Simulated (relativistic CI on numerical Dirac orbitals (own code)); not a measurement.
Calculated levels, Og LXXXVII

Computed by Dirac-Coulomb-Breit CI, separate exchange-only KLI orbitals for each configuration, model QED (radiative potential, 1s self-energy scaled to tabulated hydrogen-like ionisation energies up to Z = 110 and extrapolated), unscaled Slater integrals (own radial code, finite nucleus).

Configuration list (outside the closed core [Ar] 3d10): 4s2 4p2, 4s2 4p 4d, 4s 4p3, 4s2 4d2, 4s2 4p 4f, 4p4, 4s 4p2 4d, 4s2 4f2, 4s 4p2 4f, 4s2 4d 4f, 4p2 4d2, 4s 4p 4d2, 4p2 4f2, 4p3 4d, 4s 4p 4d 4f, 4s2 4p 5s. Levels of other configurations are missing.

```
No.  Configuration  Term  J   E (eV)   %  Landé g  Lifetime (s)
 41      4s2 4p 4d   3F°  4  3171.87  99    1.234      2.83e-11
 42      4s 4p2 4d    3F  2  3183.64  60    0.926      2.09e-14
 43      4s2 4p 4d   1D°  2  3183.86  44    1.205      4.30e-13
 44      4s 4p2 4d    1F  3  3188.01  29    1.042      1.46e-14
 45      4s 4p2 4d    3D  1  3191.05  27    1.068      1.38e-14
 46      4s 4p2 4d    3D  2  3194.49  32    1.328      1.09e-14
 47      4s 4p2 4d    3D  1  3195.68  34    1.333      1.35e-14
 48      4s 4p2 4d    3D  3  3195.77  26    1.138      1.35e-14
 49      4s2 4p 4d   3D°  3  3204.65  67    1.213      1.70e-13
 50      4s2 4p 4d   1P°  1  3211.78  61    1.072      2.50e-13
 51      4s 4p2 4d    3D  1  3221.15  35    1.007      6.93e-15
 52      4s 4p2 4d    3F  2  3223.13  29    0.996      7.09e-15
 53      4s 4p2 4d    3P  0  3226.33  68               7.65e-15
 54        4s2 4d2    3F  2  3309.51  63    0.788      6.00e-15
 55        4s2 4d2    3P  0  3328.52  57               5.90e-15
 56      4s 4p2 4d    5D  4  3362.42  46    1.371      1.96e-12
 57      4s 4p2 4d    3G  5  3383.18  65    1.251      1.84e-11
 58      4s 4p2 4d    3P  2  3383.80  35    1.362      8.94e-14
 59      4s 4p2 4d    3F  3  3395.17  39    1.295      2.01e-13
 60      4s 4p2 4d    3D  3  3403.14  62    1.283      7.82e-14
 61      4s 4p2 4d    3P  1  3405.72  32    1.159      2.38e-13
 62      4s 4p2 4d    3F  4  3408.00  39    1.146      7.97e-14
 63         4p3 4d   3D°  2  3409.67  30    1.025      4.45e-14
 64      4s 4p2 4d    1D  2  3410.37  33    1.090      7.27e-14
 65      4s 4p2 4d    3D  3  3415.52  43    1.231      1.70e-14
 66         4p3 4d   3P°  0  3416.87  62               3.59e-14
 67      4s 4p2 4d    3F  4  3419.97  64    1.183      2.95e-14
 68      4s 4p2 4d    3D  1  3421.51  36    0.962      3.72e-14
 69         4p3 4d   3D°  1  3422.63  35    1.063      2.94e-14
 70         4p3 4d   3F°  3  3423.65  27    1.057      2.30e-14
```

Energies count from the lowest computed level; ° marks odd parity; lifetimes are radiative, by E1, M1, E2, M2 decay to levels of this space only.

The mean weight of the leading LS term, summed over parents, in these 30 levels is 46 %, and that of the leading jj configuration (from the same eigenvectors) 97 %, so jj coupling describes them better and the LS labels are nominal.

At this charge energies of transitions that change n are usually good to better than 1 %, and those within a shell (Δn = 0) to a few per cent.

LS names give the leading component of a level, which can be under half, so a name can repeat, a term be missing and a line seem to break the LS rules.

Cost: the run behind this took 1.4 s of wall time on one thread (processor not recorded).
